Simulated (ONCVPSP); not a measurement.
# Ho: ONCV pseudisation with PBE, scalar-relativistic reference atom.

holmium, optimised norm-conserving Vanderbilt (ONCV), made with ONCVPSP 4.0.1 (PBE, scalar-relativistic). Core [Kr] 4d10 5s2, reference 4f11 5p6 6s1.5 6p0.5. Waves: 6s: rc 3.35 bohr, ncon 4, nbas 7, qcut 1.7 1/bohr, 2 projectors, debl 3.9 Ha; 5p+6p: rc 2.85 bohr, ncon 4, nbas 7, qcut 3.7 1/bohr, 2 projectors; d scattering state at 0.41 Ha: rc 3.25 bohr, ncon 4, nbas 7, qcut 3.3 1/bohr, 2 projectors, debl 0.8 Ha; 4f: rc 0.95 bohr, ncon 5, nbas 9, qcut 17.6 1/bohr, 1 projector. Local part: polynomial inside 0.65 bohr (lpopt 3, dvloc0 -1 Ha). Core correction: polynomial model core, fcfact 0.6.

In the d channel the program set the typed energies aside and used -0.058, 0.742 Ha.

All-electron outer shells of the reference configuration (PBE, scalar-relativistic, ld1.x):

| shell | level (eV) | outermost node (bohr) | outermost maximum (bohr) |
| --- | --- | --- | --- |
| 5s | -51.16 | 0.61 | 1.14 |
| 5p | -26.64 | 0.66 | 1.29 |
| 6s | -4.22 | 1.54 | 3.39 |
| 4f | -3.90 | – | 0.53 |
| 6p | -1.49 | 1.89 | 4.69 |

Problem. Estimate the cutoffs (Ha) at which the residual kinetic energy of the hardest occupied pseudo-wave falls to 1 and 0.1 mHa per electron.

Solution. 144 Ha and 320 Ha.

Problem. What does a ghost test show?

Solution. Ghosts flagged at negative energy: s at -588.0 eV, s at -34.2 eV, p at -324.6 eV, d at -12.0 eV; GHOST(+) flagged for s at 123.8 eV. A true bound ghost makes a file unfit for plane-wave use.

Problem. Which valence shell sets the plane-wave cutoff?

Solution. 4f: 144 Ha for 1 mHa per electron, against 7 Ha for 5p.

Tests left out (the all-electron energies of this program are off by 10 to 40 meV for near-neutral 4f atoms).

The ONCVPSP run behind this took 5.1 s of wall time on one thread (processor not recorded).
